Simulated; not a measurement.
Question: Neutral dubnium, 105 electrons, occupied as [Rn] 5f14 6d2 7s2 7f1 (not the ground configuration). All-electron calculation, scalar-relativistic Kohn-Sham, PBE, spin-unpolarised, spherical densities, finite nucleus; Fermi nuclear charge, rms radius 5.96 fm (estimated from 0.836 A^(1/3) + 0.57 fm). Program: a radial shooting solver on a logarithmic mesh with Libxc functionals. Some entries of the table are withheld. Estimate them.

orbital  occ.  eigenvalue (Ry)  <r> (bohr)
1s          2        -11880.05     0.01105
2s          2        -2345.103         (1)
2p          6        -1838.233     0.04520
3s          2        -616.8004      0.1202
3p          6              (2)      0.1279
3d         10        -385.2109      0.1173
4s          2        -169.5246      0.2572
4p          6        -125.1330      0.2835
4d         10        -88.97820      0.2927
4f         14        -53.62498      0.2805
5s          2        -41.03501      0.5155
5p          6        -26.57915      0.5895
5d         10        -13.87995         (3)
6s          2         -6.71691       1.109
6p          6         -3.26136       1.407
5f         14              (4)      0.8976
7s          2         -0.89248       2.905
6d          2         -0.69220       2.290
7f          1         -0.02696       28.56

Answer: 
(1) 2s <r> (bohr): 0.04635
(2) 3p eigenvalue (Ry): -480.0663
(3) 5d <r> (bohr): 0.6746
(4) 5f eigenvalue (Ry): -2.28501

Timing: the calculation behind this needed 0.29 s on one thread (processor not recorded).
